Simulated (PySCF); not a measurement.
Two-component Hartree-Fock for No⁸⁵⁺ (nobelium, charge +85)

Start: [Ne] 3s2 3p5; 3p1/2 filled at m_j = +1/2; 3p3/2 filled at m_j = -3/2, -1/2, +1/2, +3/2. Calculated with PySCF 2.14 in an uncontracted even-tempered set (17 s from 37 bohr⁻², ratio 2.4; 15 p from 48 bohr⁻², ratio 2.4; 4 d from 170 bohr⁻², ratio 2.6; 4 f from 250 bohr⁻², ratio 2.6): generalised Hartree-Fock with the X2C-1e Hamiltonian and a Gaussian nucleus; one run each with spin-orbit coupling (SO) screened by Boettger's factors, then bare. This is a chosen level, not necessarily the ground level.

| spinor shell | electrons | ε, screened SO (eV) | ε, bare SO (eV) | weight of nominal j (bare SO) | rms radius, bare SO (bohr) |
| --- | --- | --- | --- | --- | --- |
| 1s1/2 | 2 | -158416.3 | -158410.4 | 1.000 | 0.0129 |
| 2s1/2 | 2 | -37421.3 | -37419.9 | 1.000 | 0.0520 |
| 2p1/2 | 2 | -36521.2 | -36666.4 | 1.000 | 0.0429 |
| 3s1/2 | 2 | -14751.2 | -14750.9 | 1.000 | 0.128 |
| 3p1/2 | 1 | -14415.9 | -14453.7 | 1.000 | 0.119 |
| 3p3/2 | 4 | -12626.4 | -12618.3 | 1.000 | 0.138 |

Where does 2p3/2 lie, and what is the 2p spin-orbit splitting (bare SO)?

At -29922.9 eV, 6743.5 eV above 2p1/2.

| quantity | screened SO | bare SO |
| --- | --- | --- |
| E (hartree) | -26855.38539 | -26862.27043 |
| M_J | 1/2 | 1/2 |
| ⟨J²⟩ | 0.750 | 0.750 |
| ⟨L²⟩ | 2.187 | 2.196 |
| ⟨S²⟩ | 0.937 | 0.946 |

Each row is a mean over spinors that exchange with the open shell spreads, by up to 39.331 eV (2p1/2).

Breit and QED terms are absent; they matter most for the inner s and p1/2 levels.

Densities and radii are taken from the X2C orbitals without a picture-change correction, which distorts them close to the nucleus.
